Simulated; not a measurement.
Correlation energies of CH7AlOSSi, SMILES `C[S][Al]([OH])[SiH3]` by basis set

Cartesian coordinates in Å:
```
C -0.991 -1.209 -1.539
S -2.031 -0.173 -0.461
Al -0.546 0.761 0.830
O -1.063 1.821 2.045
Si 1.849 0.334 0.595
H -1.246 -0.991 -2.575
H -1.193 -2.259 -1.330
H 0.073 -1.017 -1.394
H -1.976 2.045 2.222
H 2.656 1.226 1.470
H 2.296 0.540 -0.813
H 2.172 -1.078 0.948
```

Charge 0, multiplicity 1. Geometry: relaxed with PBE0-D4/def2-TZVP. It is one conformer, not always the lowest. Frozen core, restricted reference. CBS rows extrapolate triple and quadruple zeta; past MP2 they add the triple-zeta difference.

```tsv
basis	HF (Eh)	MP2 corr.
def2-TZVPP	-1045.36796	-0.79706
def2-QZVPP	-1045.40074	-0.85957
```

(1) Estimate the CCSD correlation energy and the (T) correction in each basis where they were run (hartree).

## Answers

(1) 
```csv
basis,CCSD corr.,(T)
def2-TZVPP,-0.85589,-0.03402
CBS(def2),-0.96470,as TZ
```

Wall-clock times of runs on this molecule (12 atoms): PBE0-D4/def2-TZVPP single point, 3.9 s; PBE0-D4/def2-TZVP relaxation, 25 s; MP2/def2-QZVPP single point, 25 s. They ran on 4 threads of Arm Neoverse V2. The hosts were shared, so the times are rough. The program was a development build.
